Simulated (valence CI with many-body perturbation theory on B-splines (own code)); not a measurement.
**E1 transitions of Db2+**

Method: configuration interaction combined with many-body perturbation theory (CI+MBPT): three valence electrons over a frozen Dirac-Fock core [Rn] 5f14, radial functions for each j: 7 s, 7 p, 8 d, 6 f, 4 g, 1 h, with the one-electron correlation potential Σ1, the two-electron term Σ2, the three-electron term Σ3, Breit, model QED; selected CI, second order for the rest, scaled by the run's own slope (own B-spline code, finite nucleus).

No measured levels were compared; by estimate terms of the open shell hold to 2 to 4 % of their energy, and close levels can change places; different configurations can be misplaced against each other by 1,000 to 8,000 cm⁻¹.

Lines 251 to 300 of 575 in falling wavelength, among levels below 137953 cm⁻¹, chosen from the strongest by gf and those to the six lowest levels. Wavelengths and rates use the calculated energies, so an error of 2000 cm⁻¹ moves a line at 186.7 nm by 3.7 % and its rate by three times that or more. Electric multipoles are in the length gauge, E1 and E2 with the static RPA response of the core. Weak lines are less certain than strong ones. Lines between different terms over intervals too small for the method are left out, as are lines whose strength nearly cancels. Where a level lies close to another of its J and parity, the split of strength between their lines is uncertain. The highest levels of a list are the least certain.

Levels are named by their leading jj configuration (3d3/2^4 stands for four electrons in 3d with j = 3/2), which in mixed levels can hold well under half, so a name can repeat and another be missing. Letters in brackets count levels of one name in rising energy.

| λ vac (nm) | Upper | Lower | A (s⁻¹) | S (a.u.) |
| --- | --- | --- | --- | --- |
| 186.7 | (6d3/2 7p1/2 7p3/2) J=7/2 | (6d3/2 6d5/2 7p1/2) J=9/2 | 2.58e+08 | 6.62e+00 |
| 186.6 | (6d3/2 6d5/2 7d3/2) J=5/2 [a] | (6d3/2 7s 7p3/2) J=3/2 [c] | 1.44e+08 | 2.77e+00 |
| 186.3 | (6d3/2 6d5/2 7p1/2) J=3/2 | (6d3/2^2 7s) J=1/2 | 3.18e+07 | 4.05e-01 |
| 186.1 | (6d5/2 7s 7d5/2) J=7/2 | (6d5/2 7s 7p3/2) J=5/2 [a] | 2.23e+08 | 5.67e+00 |
| 186.1 | (6d3/2 6d5/2 7d3/2) J=7/2 [b] | (6d3/2 7s 7p3/2) J=5/2 [b] | 3.92e+08 | 9.97e+00 |
| 185.9 | (6d3/2 6d5/2 7p1/2) J=5/2 [a] | (6d3/2^2 7s) J=3/2 [b] | 7.47e+07 | 1.42e+00 |
| 185.7 | (6d3/2 7s 7d3/2) J=3/2 [a] | (6d3/2 6d5/2 7p1/2) J=5/2 [b] | 2.55e+08 | 3.22e+00 |
| 185.5 | (6d3/2 7p1/2^2) J=3/2 | (6d3/2^2 7p1/2) J=5/2 | 4.67e+08 | 5.88e+00 |
| 185.5 | (6d3/2^2 8s) J=5/2 | (6d3/2^2 7p1/2) J=3/2 | 1.40e+08 | 2.64e+00 |
| 185.4 | (6d3/2 6d5/2 7p3/2) J=7/2 [b] | (6d3/2^2 6d5/2) J=9/2 [b] | 2.53e+08 | 6.36e+00 |
| 185.2 | (6d3/2 6d5/2 7d5/2) J=5/2 [a] | (6d3/2 7s 7p3/2) J=5/2 [b] | 1.36e+08 | 2.55e+00 |
| 185.1 | (6d5/2^2 7p1/2) J=7/2 | (6d3/2 6d5/2 7s) J=7/2 [b] | 9.49e+07 | 2.38e+00 |
| 185.0 | (6d3/2 7s 7p3/2) J=7/2 | (6d3/2 6d5/2 7s) J=9/2 | 5.56e+08 | 1.39e+01 |
| 184.6 | (6d5/2^2 7p1/2) J=9/2 | (6d3/2 6d5/2 7s) J=7/2 [b] | 8.14e+07 | 2.53e+00 |
| 183.4 | (6d3/2 6d5/2 7p1/2) J=9/2 | (6d3/2 6d5/2 7s) J=7/2 [a] | 6.40e+07 | 1.95e+00 |
| 183.3 | (6d3/2 6d5/2 7d5/2) J=11/2 | (6d5/2^2 7p1/2) J=9/2 | 2.72e+08 | 9.94e+00 |
| 183.3 | (6d3/2 6d5/2 7d3/2) J=9/2 [b] | (6d3/2 6d5/2 7p3/2) J=7/2 [a] | 1.06e+08 | 3.23e+00 |
| 183.1 | (6d5/2 7s 7d5/2) J=9/2 [a] | (6d5/2 7s 7p3/2) J=9/2 | 7.45e+07 | 2.26e+00 |
| 182.8 | (6d3/2 7s 7d5/2) J=3/2 | (6d3/2 7s 7p3/2) J=1/2 | 3.87e+08 | 4.67e+00 |
| 182.7 | (6d3/2 6d5/2 7d3/2) J=7/2 [b] | (6d3/2^2 7p3/2) J=7/2 | 1.19e+08 | 2.86e+00 |
| 182.7 | (6d5/2^2 7p3/2) J=3/2 [a] | (6d3/2 6d5/2^2) J=3/2 [b] | 3.17e+08 | 3.82e+00 |
| 182.6 | (6d3/2 6d5/2 7p3/2) J=5/2 [a] | (6d3/2 6d5/2^2) J=7/2 [a] | 2.62e+08 | 4.72e+00 |
| 182.3 | (6d3/2 6d5/2 7d3/2) J=9/2 [a] | (6d3/2^2 7p3/2) J=7/2 | 7.75e+07 | 2.31e+00 |
| 181.9 | (6d5/2 7s 7p3/2) J=7/2 | (6d3/2^2 6d5/2) J=9/2 [b] | 3.88e+08 | 9.22e+00 |
| 181.7 | (6d3/2 6d5/2 7d5/2) J=7/2 [c] | (6d3/2 6d5/2 7p3/2) J=7/2 [a] | 3.48e+08 | 8.24e+00 |
| 181.7 | (6d5/2^2 7p1/2) J=5/2 | (6d5/2^2 7s) J=3/2 [a] | 1.90e+08 | 3.38e+00 |
| 181.5 | (6d3/2 6d5/2 7p1/2) J=5/2 [b] | (6d3/2 6d5/2 7s) J=7/2 [a] | 6.00e+08 | 1.06e+01 |
| 181.5 | (6d3/2 6d5/2 7d5/2) J=7/2 [b] | (6d5/2 7s 7p3/2) J=9/2 | 1.35e+08 | 3.18e+00 |
| 181.2 | (6d5/2^2 7p3/2) J=7/2 [a] | (6d5/2^3) J=9/2 | 8.66e+08 | 2.03e+01 |
| 180.8 | (6d3/2 6d5/2 7p1/2) J=7/2 [a] | (6d3/2^2 7s) J=5/2 | 8.39e+07 | 1.96e+00 |
| 180.7 | (6d5/2 7s 7d3/2) J=7/2 [a] | (6d5/2^2 7p1/2) J=9/2 | 1.47e+08 | 3.43e+00 |
| 180.4 | (6d5/2 7s 8s) J=7/2 [a] | (6d3/2 6d5/2 7p1/2) J=5/2 [b] | 1.78e+08 | 4.13e+00 |
| 179.9 | (7s^2 7d3/2) J=3/2 [a] | (6d3/2 7s 7p3/2) J=1/2 | 2.90e+08 | 3.33e+00 |
| 179.5 | (6d3/2 7s 7d5/2) J=5/2 [a] | (6d3/2 7s 7p3/2) J=3/2 [a] | 2.69e+08 | 4.61e+00 |
| 179.5 | (6d5/2 7s 7d5/2) J=7/2 | (6d5/2 7s 7p3/2) J=9/2 | 1.17e+08 | 2.66e+00 |
| 179.3 | (6d3/2 7s 7p3/2) J=3/2 [c] | (6d3/2^2 6d5/2) J=5/2 | 2.50e+08 | 2.84e+00 |
| 179.2 | (6d5/2^2 8s) J=7/2 | (6d3/2 6d5/2 7p3/2) J=7/2 [a] | 1.30e+08 | 2.95e+00 |
| 178.5 | (6d3/2 6d5/2 8s) J=7/2 [b] | (6d3/2 7s 7p3/2) J=7/2 | 3.09e+08 | 6.94e+00 |
| 177.9 | (6d3/2 7s 7d5/2) J=9/2 | (6d3/2 7s 7p3/2) J=7/2 | 2.73e+08 | 7.59e+00 |
| 177.8 | (6d3/2 6d5/2 7d5/2) J=1/2 [b] | (6d3/2 6d5/2 7p3/2) J=1/2 [a] | 4.84e+08 | 2.69e+00 |
| 177.7 | (6d5/2 7s 7d3/2) J=3/2 [b] | (6d5/2 7s 7p3/2) J=5/2 [a] | 1.88e+08 | 2.08e+00 |
| 177.7 | (6d5/2 7s 7d5/2) J=11/2 | (6d5/2 7s 7p3/2) J=9/2 | 7.53e+08 | 2.50e+01 |
| 177.6 | (6d5/2 7s 7d3/2) J=9/2 | (6d5/2 7s 7p3/2) J=9/2 | 1.05e+08 | 2.91e+00 |
| 177.4 | (6d3/2 7s 7d3/2) J=5/2 [b] | (6d3/2 7s 7p3/2) J=7/2 | 1.58e+08 | 2.61e+00 |
| 177.0 | (6d3/2^2 7d5/2) J=5/2 [b] | (6d3/2 7s 7p3/2) J=3/2 [b] | 2.37e+08 | 3.89e+00 |
| 176.9 | (6d3/2 7s 7d5/2) J=5/2 [a] | (6d3/2 6d5/2 7p1/2) J=3/2 | 1.43e+08 | 2.34e+00 |
| 176.8 | (6d3/2 7s 7p3/2) J=5/2 [a] | (6d3/2 6d5/2 7s) J=7/2 [a] | 1.31e+08 | 2.13e+00 |
| 176.6 | (6d3/2 6d5/2 7p3/2) J=5/2 [c] | (6d3/2 6d5/2^2) J=5/2 [a] | 1.74e+08 | 2.83e+00 |
| 176.6 | (6d3/2 6d5/2 7p3/2) J=1/2 [c] | (6d5/2^2 7s) J=3/2 [b] | 4.34e+08 | 2.36e+00 |
| 176.1 | (6d3/2 6d5/2 7p1/2) J=3/2 | (6d5/2 7s^2) J=5/2 | 9.20e+07 | 9.92e-01 |

Run time: the calculation behind this took 2.4 min on one thread of Intel Xeon at 2.3 GHz. The host was shared with other jobs.
